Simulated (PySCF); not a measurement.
Assignment exercise: C7H6F2

Numbering as in the mapped SMILES `[F:1][CH:2]([F:3])[c:4]1[cH:5][cH:6][cH:7][cH:8][cH:9]1`. Each H is labelled by its parent atom.

Theoretical values (PySCF 2.14.0 with density-fitted response routines): GIAO B97-2/pcSseg-2 shieldings, PBE0-D3(BJ)/def2-TZVP structure. One averaged value for each set of equivalent atoms, non-relativistic Hamiltonian, one conformer, gas phase.

Chemical shifts δ = σref − σ; ¹³C (185.38 ppm), ¹H (31.64 ppm) vs TMS, all at this level.

**Question.** Assign these signals to the numbered atoms. ¹³C{¹H} NMR (computed): δ 143.8 (C), 137.6 (CH), 135.2 (CH), 133.7 (CH), 124.7 (CH).

**Answer.** 
143.8 → C4, substituted aromatic carbon
137.6 → C7, aromatic CH: the aromatic region
135.2 → C6/C8, aromatic CH
133.7 → C5/C9, aromatic CH
124.7 → C2, sp3 CH bonded to 2 F, on an aromatic ring: 2 electronegative neighbours deshield it

C6/C8 and C5/C9 lie closer than the usual error of such a calculation, so a measured spectrum could show them in the other order.

**Question.** Assign these signals to the numbered atoms. ¹H NMR (300 MHz, computed): δ 7.84 (m, 2H), 7.75 (m, 1H), 7.73 (m, 2H), 6.58 (m, 1H).

**Answer.** 
| δ (ppm) | atoms | environment | reason |
| --- | --- | --- | --- |
| 7.84 | H(C5)/H(C9) | hydrogen on an aromatic CH | the ring current deshields protons in the ring plane |
| 7.75 | H(C7) | hydrogen on an aromatic CH | – |
| 7.73 | H(C6)/H(C8) | hydrogen on an aromatic CH | – |
| 6.58 | H(C2) | hydrogen on an sp3 CH bonded to 2 F, on an aromatic ring | its carbon carries F, an electronegative neighbour |

H(C5)/H(C9) and H(C7); H(C7) and H(C6)/H(C8) lie closer than the usual error of such a calculation, so a measured spectrum could show them in the other order.

Splittings by ¹⁹F in the carbon and heteronuclear signals aren't shown, as no couplings were computed. Shifts are as computed. Against solution values, carbons near 30 ppm lie about +3 ppm off and those near 130 ppm about +7 ppm. Of 1309 compounds with measured shifts, 239 miss one by over three times the rms of a fit or turn the order of signals round; such compounds aren't used in these exercises. Multiplicities follow the n + 1 count of equivalent neighbours, as no J values were calculated; m marks all less simple cases, F and P coupling included.

Time and hardware: the B97-2/pcSseg-2 NMR shielding run behind this (15 atoms in its input) took 2.9 min (wall time) on 2 threads of Intel Xeon at 2.5 GHz, with a peak memory of 2.5 GiB. The host was shared with other jobs.
